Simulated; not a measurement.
Input:

```yaml
crystal:
  periodic: [false, false, false]
  atoms:
    - { symbol: C, position_ang: [-1.1863, 0.1461, 0.6598] }
    - { symbol: C, position_ang: [0.0976, 0.3484, -0.0792] }
    - { symbol: "N", position_ang: [1.1655, 0.384, 0.8739] }
    - { symbol: F, position_ang: [0.161, 1.5393, -0.812] }
    - { symbol: Al, position_ang: [0.3714, -1.1881, -1.3714] }
    - { symbol: H, position_ang: [-1.4036, 1.0681, 1.3276] }
    - { symbol: H, position_ang: [-1.2152, -0.7412, 1.2535] }
    - { symbol: H, position_ang: [-2.0323, 0.1763, -0.0897] }
    - { symbol: H, position_ang: [2.0945, 0.5691, 0.4106] }
    - { symbol: H, position_ang: [1.0689, 1.2132, 1.5352] }
    - { symbol: H, position_ang: [-0.701, -1.4401, -2.4977] }
    - { symbol: H, position_ang: [1.6564, -2.1302, -1.1765] }
basis:
  gaussian: { orbitals: "6-31G" }
hamiltonian:
  xc: pbe
  dispersion: d4
relax:
  f_tol: 0.02
  max_steps: 40
output:
  orbitals: {}
```

Launched with:

```bash
$ dft run input.yaml --threads 1 --pin off --max-ram 2048MiB --backend cpu --events-out ev --progress --plain --runs-dir out
```

Hardware: 1 thread of Intel(R) Xeon(R) Platinum 8259CL CPU @ 2.50GHz (Skylake/Cascade Lake), on a shared host.

Q: Roughly how long does this run take, and how much memory?

A: 2.3 min, with a peak of 0.19 GiB, for 27 ionic steps.
